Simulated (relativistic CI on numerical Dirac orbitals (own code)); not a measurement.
Inner-shell lines of Dy33+

Calculated at this level of theory: Dirac-Coulomb-Breit CI, orbitals from a KLI potential per configuration, QED by a radiative potential, valence Slater integrals scaled by 0.9 (own radial code, finite nucleus).

CI space (outside the closed core [Ar]): 3d¹⁰4s²4p³, 3d⁹4s²4p⁴, 3d⁹4s²4p³4f, 3d⁹4s²4p³5p, 3d⁹4s4p⁵, 3d¹⁰4s4p⁴. Levels of other configurations are missing.

The table holds the strongest lines. The upper levels have an inner-shell vacancy. Auger decay, open to those above the ionisation limit, is not computed, and radiative decays to configurations outside the model are missing too. Absolute energies can be off by a few tenths of a per cent, and at this charge the scaling can make term splittings too narrow, so close lines can change order. LS names give the leading component, which can be well under half, for lower levels too. Brackets number the levels in order of energy.

```tsv
λ (Å)	Upper	Lower	A (s⁻¹)	gA (s⁻¹)
8.33856	3d⁹4s²4p³4f ²F5/2 [106]	3d¹⁰4s²4p³ ²P°3/2 [1]	4.13e+13	2.48e+14
8.33417	3d⁹4s²4p³4f ²G7/2 [257]	3d¹⁰4s²4p³ ²D°5/2 [3]	3.78e+13	3.03e+14
8.33006	3d⁹4s²4p³4f ²F5/2 [260]	3d¹⁰4s²4p³ ²D°5/2 [3]	3.05e+13	1.83e+14
8.33005	3d⁹4s²4p³4f ²F5/2 [394]	3d¹⁰4s²4p³ ²P°3/2 [5]	4.58e+13	2.75e+14
8.31949	3d⁹4s²4p³4f ²D3/2 [396]	3d¹⁰4s²4p³ ²P°3/2 [5]	4.59e+13	1.84e+14
8.1196	3d⁹4s²4p³4f ²P3/2 [198]	3d¹⁰4s²4p³ ²P°3/2 [1]	1.14e+14	4.56e+14
8.118	3d⁹4s²4p³4f ²D3/2 [202]	3d¹⁰4s²4p³ ²P°3/2 [1]	6.62e+13	2.65e+14
8.11182	3d⁹4s²4p³4f ²D5/2 [212]	3d¹⁰4s²4p³ ²P°3/2 [1]	1.35e+14	8.07e+14
8.11151	3d⁹4s²4p³4f ⁴P1/2 [344]	3d¹⁰4s²4p³ ⁴S°3/2 [2]	1.95e+14	3.90e+14
8.11105	3d⁹4s²4p³4f ²F7/2 [364]	3d¹⁰4s²4p³ ²D°5/2 [3]	1.79e+14	1.43e+15
8.11039	3d⁹4s²4p³4f ²P1/2 [215]	3d¹⁰4s²4p³ ²P°3/2 [1]	1.53e+14	3.07e+14
8.10832	3d⁹4s²4p³4f ²D3/2 [384]	3d¹⁰4s²4p³ ²P°1/2 [4]	1.66e+14	6.63e+14
8.10754	3d⁹4s²4p³4f ²D3/2 [348]	3d¹⁰4s²4p³ ⁴S°3/2 [2]	1.60e+14	6.41e+14
8.10622	3d⁹4s²4p³4f ⁴P5/2 [350]	3d¹⁰4s²4p³ ⁴S°3/2 [2]	1.53e+14	9.16e+14
8.10461	3d⁹4s²4p³4f ²P1/2 [425]	3d¹⁰4s²4p³ ²P°3/2 [5]	1.95e+14	3.91e+14
8.10308	3d⁹4s²4p³4f ²P3/2 [371]	3d¹⁰4s²4p³ ²D°5/2 [3]	1.47e+14	5.89e+14
8.10266	3d⁹4s²4p³4f ²D5/2 [372]	3d¹⁰4s²4p³ ²D°5/2 [3]	1.74e+14	1.04e+15
8.10212	3d⁹4s²4p³4f ²D5/2 [426]	3d¹⁰4s²4p³ ²P°3/2 [5]	1.87e+14	1.12e+15
8.09817	3d⁹4s²4p³4f ²P1/2 [390]	3d¹⁰4s²4p³ ²P°1/2 [4]	1.86e+14	3.71e+14
8.09532	3d⁹4s²4p³4f ²P3/2 [427]	3d¹⁰4s²4p³ ²P°3/2 [5]	1.87e+14	7.47e+14
```

Run time: the run behind this took 0.93 s (wall time) on one thread (processor not recorded).
